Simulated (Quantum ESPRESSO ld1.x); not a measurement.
Ho4+, configuration [Xe] 4f9. Method: Dirac Kohn-Sham, LDA (Slater exchange, Perdew-Zunger correlation), spin-unpolarised, spherical densities, point nucleus; open shells are shared between the two j in proportion to 2j + 1; speed of light set to 102.777 atomic units (0.75 times the physical value, a model run); computed with ld1.x of Quantum ESPRESSO 7.5.

Radial electron density D(r) = 4 pi r^2 rho(r):

```
   r/bohr * D(r) (the largest magnitude, 121, reaches the edge; | marks zero)
0.0008582 |   *
0.0009911 |   *
 0.001135 |    *
 0.001301 |     *
  0.00149 |       *
 0.001721 |        *
 0.001972 |          *
 0.002259 |            *
 0.002609 |              *
 0.002989 |                 *
 0.003425 |                    *
 0.003924 |                       *
 0.004532 |                           *
 0.005192 |                              *
 0.005948 |                                 *
 0.006869 |                                     *
  0.00787 |                                        *
 0.009017 |                                          *
  0.01033 |                                            *
  0.01193 |                                             *
  0.01367 |                                            *
  0.01566 |                                           *
  0.01808 |                                         *
  0.02072 |                                        *
  0.02374 |                                      *
   0.0272 |                                      *
  0.03141 |                                        *
  0.03598 |                                           *
  0.04123 |                                               *
  0.04761 |                                                   *
  0.05455 |                                                      *
  0.06249 |                                                      *
   0.0716 |                                                   *
  0.08269 |                                               *
  0.09473 |                                          *
   0.1085 |                                        *
   0.1253 |                                         *
   0.1436 |                                             *
   0.1645 |                                                *
   0.1885 |                                               *
   0.2177 |                                         *
   0.2494 |                                *
   0.2857 |                        *
     0.33 |                     *
   0.3781 |                      *
   0.4331 |                        *
   0.4962 |                        *
   0.5731 |                     *
   0.6566 |                 *
   0.7522 |            *
   0.8688 |         *
   0.9953 |       *
     1.14 |     *
    1.306 |    *
    1.509 |  *
    1.729 | *
     1.98 |*
    2.287 *
     2.62 *
    3.002 *
    3.439 *
    3.972 *
    4.551 *
```

D(r) has 4 maxima, at r = 0.0123, 0.0591, 0.173, 0.473 bohr, and minima at 0.0261, 0.110, 0.338 bohr, inside which lie 2.10, 10.93, 29.40 electrons.

Time and hardware: the run behind this took 1.1 s (wall time) on one thread of Intel Xeon at 2.6 GHz. The host was shared with other jobs, which can slow a run.
